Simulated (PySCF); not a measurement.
HNaO (SMILES [OH][Na]), singlet, at a GFN2-xTB geometry (such geometries of metal compounds can be far from the true shape).

The PySCF input:
```python
from pyscf import gto, scf, dft

mol = gto.M(
    atom='''
Na   -0.60708701   -0.34567032   -0.49916222
O     0.68596288    0.34473088    0.56471073
H     1.19025406    1.04452643    0.97309857
''',
    basis='cc-pvdz',
    verbose=4,
)

mf = dft.RKS(mol)
mf.xc = 'pbe'
mf.kernel()
```

### Question
What does this run give for the total energy, nuclear repulsion energy, HOMO-LUMO gap?

### Answer

The total energy is -237.920303 Ha and the nuclear repulsion energy is 32.2967 Eh. The HOMO-LUMO gap is 1.91 eV.
